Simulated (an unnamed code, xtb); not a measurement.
Relative energy of two structures of C2H4ClKSi

We compare a, a singlet given by its coordinates, with b, a singlet given by its coordinates. Both are isolated molecules in the gas phase, relaxed with PBE0-D3(BJ)/def2-SVP.

a (Å):

```yaml
atoms:
  - { symbol: C, position_ang: [-1.1206, -1.0039, -0.8064] }
  - { symbol: C, position_ang: [-0.2233, -0.2902, -0.0950] }
  - { symbol: Cl, position_ang: [1.3029, -2.4596, -2.1884] }
  - { symbol: K, position_ang: [0.2913, 0.0791, -3.1759] }
  - { symbol: Si, position_ang: [-0.9256, -2.6600, -1.7664] }
  - { symbol: H, position_ang: [-1.3412, -2.0134, -3.1290] }
  - { symbol: H, position_ang: [-2.1767, -0.6965, -0.7007] }
  - { symbol: H, position_ang: [-0.5112, 0.5397, 0.5622] }
  - { symbol: H, position_ang: [0.8396, -0.5691, -0.0962] }
```

Close contacts (Å): C1–C2 1.35, C1–K4 2.96, C1–Si5 1.92, C2–K4 3.15, Cl3–K4 2.91, Cl3–Si5 2.28, K4–Si5 3.31, C1–H7 1.10, C2–H8 1.10, C2–H9 1.10, K4–H6 2.65, Si5–H6 1.56.

b (Å):

```xyz
9

C     0.3806   -2.8678   -2.0080
C     1.2758   -2.0186   -2.8874
Cl   -1.3034   -2.5977   -4.7664
K    -3.0409   -0.3150   -4.3283
Si   -0.5452   -1.4562   -2.8928
H     0.1825   -3.8943   -2.3365
H     0.5228   -2.7936   -0.9226
H     1.6704   -2.4827   -3.7983
H     2.0140   -1.3790   -2.3875
```

Close contacts (Å): C1–C2 1.52, C1–Si5 1.91, C2–Si5 1.91, Cl3–K4 2.90, Cl3–Si5 2.32, K4–Si5 3.10, C1–H6 1.10, C1–H7 1.10, C2–H8 1.10, C2–H9 1.10.

Estimate E(b) − E(a) at the level CCSD(T)/def2-SVP + ΔMP2/def2-TZVPP.

Calculated at CCSD(T)/def2-SVP + ΔMP2/def2-TZVPP: E(b) − E(a) = +11.4 kJ/mol, so structure a lies lower.

Level by level:

```csv
level,geometry,E(b) − E(a) (kJ/mol),departure from the last row (kJ/mol),"job, with rough time for the two"
PBE0-D3(BJ)/def2-SVP,PBE0-D3(BJ)/def2-SVP,−5.5,−16.9,"optimisation, 2.8 min"
HF/def2-SVP,PBE0-D3(BJ)/def2-SVP,+21.5,+10.1,part of the CCSD(T) run
MP2/def2-SVP,PBE0-D3(BJ)/def2-SVP,+3.2,−8.2,part of the CCSD(T) run
CCSD(T)/def2-SVP,PBE0-D3(BJ)/def2-SVP,+17.9,+6.5,single point
CCSD(T)/def2-SVP + ΔMP2/def2-TZVPP,PBE0-D3(BJ)/def2-SVP,+11.4,,"single point, 59 s"
```

PBE0-D3(BJ)/def2-SVP puts the two in the other order. The largest departure from CCSD(T)/def2-SVP + ΔMP2/def2-TZVPP is that of PBE0-D3(BJ)/def2-SVP, 16.9 kJ/mol. Levels run at GFN2-xTB geometries aren't shown. The last row adds to CCSD(T) the change of the MP2 difference between the two basis sets, here −6.5 kJ/mol.

With harmonic frequencies from PBE0-D3(BJ)/def2-SVP (ideal gas, rigid rotor, one conformer each, 1000 K, 1 atm): on the last row, ΔE + ΔZPE = +19.3 kJ/mol. A mode under 50 cm⁻¹ makes harmonic enthalpies and free energies unreliable, so none is given.

The correlated steps freeze 17 core orbitals; the last core shell of K is correlated, in a basis made for valence electrons. Codes used: unnamed code; the last row on 2 threads of Intel(R) Xeon(R) Processor @ 2.50GHz (Skylake/Cascade Lake) on a shared host.

Timing: 14 timed runs behind this (inputs of 9 atoms), on 2 threads of Intel Xeon at 2.5 GHz (Skylake/Cascade Lake). The machines were shared, so the times are rough. The unnamed code was a development build.
